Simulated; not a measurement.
All-electron atom: U32+ in [Xe] 4f4 6s2 (not the ground configuration). All-electron calculation, Dirac Kohn-Sham, PBE, spin-unpolarised, spherical densities, finite nucleus; open shells fill j = l - 1/2 first; Fermi nuclear charge, rms radius 5.8571 fm. Program: a radial shooting solver on a logarithmic mesh with Libxc functionals.

Radial electron density D(r) = 4 pi r^2 rho(r):

```
   r/bohr * D(r) (the largest magnitude, 179, reaches the edge; | marks zero)
0.0007179 |    *
0.0009424 |      *
 0.001237 |        *
 0.001624 |            *
 0.002131 |                 *
 0.002797 |                      *
 0.003672 |                             *
 0.004819 |                                   *
 0.006326 |                                        *
 0.008303 |                                           *
   0.0109 |                                          *
  0.01431 |                                       *
  0.01878 |                                      *
  0.02465 |                                          *
  0.03235 |                                                  *
  0.04212 |                                                      *
  0.05529 |                                                 *
  0.07258 |                                           *
  0.09526 |                                                *
    0.125 |                                                   *
   0.1641 |                                   *
   0.2154 |                          *
   0.2828 |                             *
   0.3712 |                     *
   0.4872 |           *
   0.6395 |      *
   0.8394 |  *
    1.102 |*
    1.446 *
    1.898 *
```

D(r) has 4 maxima, at r = 0.00885, 0.0418, 0.115, 0.283 bohr, and minima at 0.0180, 0.0737, 0.212 bohr, inside which lie 2.08, 10.88, 29.52 electrons.

Timing: the run behind this took 0.13 s on one thread (processor not recorded).
